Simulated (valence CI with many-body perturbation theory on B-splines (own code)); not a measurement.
Md18+: electric-dipole lines

Calculated by configuration interaction combined with many-body perturbation theory (CI+MBPT): five valence electrons over a frozen Dirac-Fock core [Xe] 4f14 5d10, radial functions for each j: 7 s, 7 p, 7 d, 7 f, 4 g, 2 h, with the one-electron correlation potential Σ1, the two-electron term Σ2, the three-electron term Σ3, Breit, model QED; selected CI, second order for the rest, scaled by the run's own slope (own B-spline code, finite nucleus).

No measured spectrum was set against this ion. As an estimate, terms of the open shell hold to a few per cent of their energy, and close levels can change places; configurations with another count of f electrons can be misplaced by thousands of cm⁻¹. Among the levels kept, up to 1400 cm⁻¹ of a level comes from second order outside the variational space, and about a tenth of that is noise between levels of different J, which matters for small intervals.

Lines 101 to 150 of 500 in falling wavelength, among levels below 301640 cm⁻¹, chosen from the strongest by gf and those to the six lowest levels. Wavelengths and rates use the calculated energies, so an error of 2000 cm⁻¹ moves a line at 44.28 nm by 0.89 % and its rate by three times that or more. Electric multipoles are in the length gauge, E1 and E2 with the static RPA response of the core. Weak lines are less certain than strong ones. Lines between different terms over intervals too small for the method are left out, as are lines whose strength nearly cancels. Where a level lies close to another of its J and parity, the split of strength between their lines is uncertain. The highest levels of a list are the least certain.

Levels are named by their leading jj configuration (3d3/2^4 stands for four electrons in 3d with j = 3/2), which in mixed levels can hold well under half, so a name can repeat and another be missing. Letters in brackets count levels of one name in rising energy.

```csv
λ vac (nm),Upper,Lower,A (s⁻¹),log gf,Branch %
44.28,(5f5/2^2 5f7/2 6s 6p1/2) J=9/2 [a],(5f5/2^2 5f7/2 6s^2) J=7/2 [a],1.36e+08,-1.40,34.1
44.27,(5f5/2^2 5f7/2 6s 6p1/2) J=5/2 [a],(5f5/2^2 5f7/2 6s^2) J=5/2 [a],6.44e+07,-1.94,6.7
44.23,(5f5/2^3 6s 6p1/2) J=9/2 [a],(5f5/2^3 6s^2) J=9/2,4.90e+08,-0.84,95.6
44.19,(5f5/2^2 5f7/2 6s 6p1/2) J=13/2 [a],(5f5/2^2 5f7/2 6s^2) J=13/2,9.43e+06,-2.41,1.2
44.17,(5f5/2^2 5f7/2^2 6s) J=11/2 [i],(5f5/2 5f7/2^2 6s^2) J=9/2 [b],1.02e+08,-1.45,18.6
44.16,(5f5/2^2 5f7/2 6s 6p1/2) J=3/2 [b],(5f5/2^2 5f7/2 6s^2) J=5/2 [b],1.47e+08,-1.77,7.5
44.13,(5f5/2^2 5f7/2^2 6s) J=5/2 [h],(5f5/2 5f7/2^2 6s^2) J=3/2 [a],4.07e+07,-2.15,5.8
44.10,(5f5/2^2 5f7/2 6s 6p1/2) J=11/2 [a],(5f5/2^2 5f7/2 6s^2) J=9/2,2.07e+08,-1.14,14.5
44.05,(5f5/2^2 5f7/2^2 6s) J=9/2 [e],(5f5/2^2 5f7/2 6s^2) J=7/2 [b],6.52e+07,-1.72,33.3
44.02,(5f5/2^2 5f7/2^2 6s) J=13/2 [f],(5f5/2 5f7/2^2 6s^2) J=13/2 [a],4.92e+07,-1.70,8.1
43.94,(5f5/2^2 5f7/2^2 6s) J=11/2 [c],(5f5/2^2 5f7/2 6s^2) J=13/2,2.08e+07,-2.14,11.2
43.94,(5f5/2^2 5f7/2^2 6s) J=5/2 [f],(5f5/2^2 5f7/2 6s^2) J=3/2 [b],5.84e+07,-1.99,8.9
43.92,(5f5/2^2 5f7/2 6s 6p1/2) J=11/2 [b],(5f5/2^2 5f7/2 6s^2) J=11/2 [b],3.82e+07,-1.88,2.2
43.92,(5f5/2^3 5f7/2 6s) J=7/2 [a],(5f5/2^3 6s^2) J=9/2,4.58e+06,-2.98,12.4
43.83,(5f5/2^2 5f7/2^2 6s) J=5/2 [d],(5f5/2^2 5f7/2 6s^2) J=7/2 [b],7.94e+07,-1.86,15.8
43.82,(5f5/2^2 5f7/2^2 6s) J=7/2 [i],(5f5/2 5f7/2^2 6s^2) J=9/2 [a],3.74e+07,-2.06,5.9
43.81,(5f5/2 5f7/2^3 6s) J=7/2 [a],(5f5/2 5f7/2^2 6s^2) J=9/2 [b],6.82e+07,-1.80,6.0
43.81,(5f5/2^2 5f7/2^2 6s) J=11/2 [g],(5f5/2 5f7/2^2 6s^2) J=13/2 [a],2.38e+07,-2.08,2.7
43.80,(5f5/2^3 5f7/2 6s) J=5/2 [c],(5f5/2^3 6s^2) J=3/2,5.98e+06,-2.99,7.8
43.77,(5f5/2^3 5f7/2 6s) J=3/2 [b],(5f5/2^3 6s^2) J=3/2,2.70e+07,-2.51,35.3
43.76,(5f5/2^3 5f7/2 6s) J=9/2 [c],(5f5/2^2 5f7/2 6s^2) J=11/2 [a],2.93e+07,-2.08,30.5
43.67,(5f5/2^2 5f7/2^2 6s) J=9/2 [k],(5f5/2^2 6s^2 6p1/2) J=7/2,3.70e+07,-1.98,4.3
43.63,(5f5/2^3 6s 6p1/2) J=5/2 [a],(5f5/2^3 6s^2) J=5/2,1.70e+08,-1.54,79.3
43.53,(5f5/2^2 5f7/2 6s 6p1/2) J=5/2 [d],(5f5/2 5f7/2^2 6s^2) J=3/2 [a],3.43e+07,-2.23,2.5
43.51,(5f5/2^3 5f7/2 6s) J=7/2 [d],(5f5/2^3 6s^2) J=5/2,9.46e+07,-1.67,37.2
43.50,(5f5/2^3 5f7/2 6s) J=5/2 [e],(5f5/2^3 6s^2) J=5/2,1.08e+07,-2.74,7.5
43.49,(5f5/2^2 5f7/2^2 6s) J=5/2 [c],(5f5/2^2 5f7/2 6s^2) J=7/2 [a],1.39e+08,-1.63,42.8
43.48,(5f5/2^2 5f7/2 6s 6p1/2) J=1/2 [a],(5f5/2^2 5f7/2 6s^2) J=1/2,1.03e+08,-2.23,13.7
43.48,(5f5/2^2 5f7/2 6s 6p1/2) J=5/2 [e],(5f5/2^2 6s^2 6p1/2) J=7/2,5.88e+07,-2.00,4.0
43.47,(5f5/2^2 5f7/2^2 6s) J=9/2 [f],(5f5/2^2 5f7/2 6s^2) J=7/2 [b],3.83e+07,-1.96,29.2
43.47,(5f5/2^2 5f7/2^2 6s) J=9/2 [c],(5f5/2^2 5f7/2 6s^2) J=9/2,8.33e+06,-2.63,6.7
43.47,(5f5/2^2 5f7/2^2 6s) J=5/2 [h],(5f5/2 5f7/2^2 6s^2) J=7/2 [a],3.06e+07,-2.28,4.4
43.46,(5f5/2^2 5f7/2^2 6s) J=13/2 [d],(5f5/2^2 5f7/2 6s^2) J=15/2,4.66e+07,-1.73,6.1
43.44,(5f5/2^2 5f7/2 6s 6p1/2) J=3/2 [c],(5f5/2^2 5f7/2 6s^2) J=1/2,5.46e+07,-2.21,5.0
43.41,(5f5/2^3 5f7/2 6s) J=5/2 [d],(5f5/2^3 6s^2) J=3/2,1.40e+08,-1.63,85.2
43.39,(5f5/2^2 5f7/2 6s 6p1/2) J=5/2 [b],(5f5/2^2 5f7/2 6s^2) J=3/2 [b],1.07e+08,-1.74,8.2
43.37,(5f5/2^2 5f7/2^2 6s) J=9/2 [j],(5f5/2 5f7/2^2 6s^2) J=7/2 [a],3.42e+07,-2.02,4.7
43.34,(5f5/2^2 5f7/2^2 6s) J=11/2 [h],(5f5/2 5f7/2^2 6s^2) J=9/2 [a],5.50e+07,-1.73,7.3
43.32,(5f5/2^2 5f7/2 6s 6p1/2) J=3/2 [a],(5f5/2^2 5f7/2 6s^2) J=3/2 [a],5.43e+07,-2.21,13.6
43.27,(5f5/2^2 5f7/2^2 6s) J=13/2 [h],(5f5/2 5f7/2^2 6s^2) J=11/2 [a],3.89e+07,-1.82,3.8
43.26,(5f5/2^3 5f7/2 6s) J=13/2 [c],(5f5/2^2 5f7/2 6s^2) J=11/2 [a],3.48e+06,-2.86,12.5
43.26,(5f5/2^2 5f7/2 6s 6p1/2) J=1/2 [a],(5f5/2^2 5f7/2 6s^2) J=3/2 [b],1.98e+08,-1.95,26.2
43.23,(5f5/2^2 5f7/2^2 6s) J=7/2 [d],(5f5/2^2 5f7/2 6s^2) J=7/2 [a],2.53e+07,-2.25,13.2
43.23,(5f5/2^2 5f7/2^2 6s) J=7/2 [m],(5f5/2 5f7/2^2 6s^2) J=7/2 [a],2.86e+07,-2.19,2.3
43.21,(5f5/2^2 5f7/2^2 6s) J=15/2 [a],(5f5/2^2 5f7/2 6s^2) J=13/2,6.63e+06,-2.53,44.0
43.20,(5f5/2^2 5f7/2^2 6s) J=7/2 [j],(5f5/2^2 5f7/2 6s^2) J=5/2 [b],1.01e+08,-1.65,16.0
43.19,(5f5/2^2 5f7/2 6s 6p1/2) J=5/2 [f],(5f5/2 5f7/2^2 6s^2) J=3/2 [a],3.76e+07,-2.20,2.6
43.15,(5f5/2^2 5f7/2 6s 6p1/2) J=17/2,(5f5/2 5f7/2^2 6s^2) J=15/2,1.24e+07,-2.20,0.8
43.14,(5f5/2 5f7/2^3 6s) J=9/2 [a],(5f5/2 5f7/2^2 6s^2) J=9/2 [b],2.10e+07,-2.23,2.4
43.11,(5f5/2^2 5f7/2 6s 6p1/2) J=9/2 [e],(5f5/2 5f7/2^2 6s^2) J=9/2 [a],3.54e+07,-2.01,2.9
```

Question: How does gf follow from A for the line at 44.13 nm?

Answer: gf = 1.4992 × (2J+1)_upper × A / σ², with σ = 226584 cm⁻¹ and 2J+1 = 6: gf = 0.00713.

Cost: the run behind this took 27 min (wall time) on one thread of Intel Xeon at 2.3 GHz. The host was shared with other jobs, which can slow a run.
